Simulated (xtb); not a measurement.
xtb was given this input:
```
$ xtb mol.xyz --gfn 2 --chrg 0 --uhf 2 --json

# file mol.xyz
15

Si     1.66547442    -0.48907564    -0.59819950
N      0.59418415    -1.50472773     0.32249669
Si    -1.10568783    -1.24155363     0.41227852
N     -1.39538756     0.41725957     0.77463053
Si    -0.62575011     1.72431754    -0.07751450
N      1.00420036     1.12074811    -0.34532915
H      1.74247123    -0.70119423    -2.07046356
H      3.01349731    -0.73837966    -0.04327928
H      0.87755749    -2.46913715     0.37976229
H     -1.69090226    -1.51990684    -0.97964277
H     -1.83115545    -2.19718535     1.28224697
H     -2.32319235     0.62288539     1.10713860
H     -0.75163728     2.89885584     0.81235450
H     -1.16994070     2.11228503    -1.40861257
H      1.63581267     1.84718153    -0.65399401
```

Q: What does this run give for the partial charges in atom order, total energy, dipole moment?

A: 
```json
{
 "partial_charges_in_atom_order": "Si1 0.44, N2 -0.40, Si3 0.48, N4 -0.40, Si5 0.44, N6 -0.39, H7 -0.08, H8 -0.09, H9 0.13, H10 -0.09, H11 -0.12, H12 0.13, H13 -0.09, H14 -0.08, H15 0.14",
 "total_energy": "-18.5023 Eh",
 "dipole_moment": "1.24 D"
}
```
